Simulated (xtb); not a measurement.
C$_{3}$H$_{8}$As (SMILES [CH2][As](C)C), doublet, geometry from GFN2-xTB, atoms displaced at random by about 0.06 Å a coordinate; GFN2-xTB (xtb 6.7.1).

Starting point, a job that works:

Here is a job for xtb.
```
$ xtb mol.xyz --gfn 2 --chrg 0 --uhf 1 --ohess --json

# file mol.xyz
12

C     -0.28745158     1.70413711    -0.42765106
As    -0.08629870     0.00251658     0.44489401
C      1.56631435    -0.71609102    -0.35467431
C     -1.39836226    -0.97689300    -0.67227162
H      0.47940097     2.38967971    -0.44598291
H     -1.12425117     2.13132207    -0.55535516
H      1.86601973    -1.73064315    -0.13327755
H      2.52097075     0.10065426    -0.06612217
H      1.56142423    -0.53659840    -1.45713660
H     -2.23362548    -0.69678658    -0.40957866
H     -1.12857528    -0.99237560    -1.60566026
H     -1.36384825    -2.07606569    -0.40545451
```

It converges to -12.76701 Eh.

Edit:
```diff
-$ xtb mol.xyz --gfn 2 --chrg 0 --uhf 1 --ohess --json
+$ xtb mol.xyz --gfn 2 --chrg 0 --uhf 1 --ohess --alpb chh2cl2 --json
```

**Question.** Predict the outcome of the edited job.

**Answer.** The solvent name is misspelt. The program stops before any SCF cycle: `-1- solv_model_loadInternalParam: solvent: 'chh2cl2' is not parametrized`.

Edit:
```diff
-$ xtb mol.xyz --gfn 2 --chrg 0 --uhf 1 --ohess --json
+$ xtb mol.xyz --gfn 3 --chrg 0 --uhf 1 --ohess --json
```

**Question.** What does the program do after this edit?

**Answer.** --gfn 3 names no method. The program accepts it and gives the same energy as the correct input, -12.76701 Eh, so here the slip does no harm.

Edit:
```diff
-$ xtb mol.xyz --gfn 2 --chrg 0 --uhf 1 --ohess --json
+$ xtb mol.xyz --gfn 2 --chrg 0 --uhf 1 --ohess --solvent --json
```

**Question.** What happens when this is run?

**Answer.** An option is misspelt. The program ignores the option; the run is otherwise unchanged.
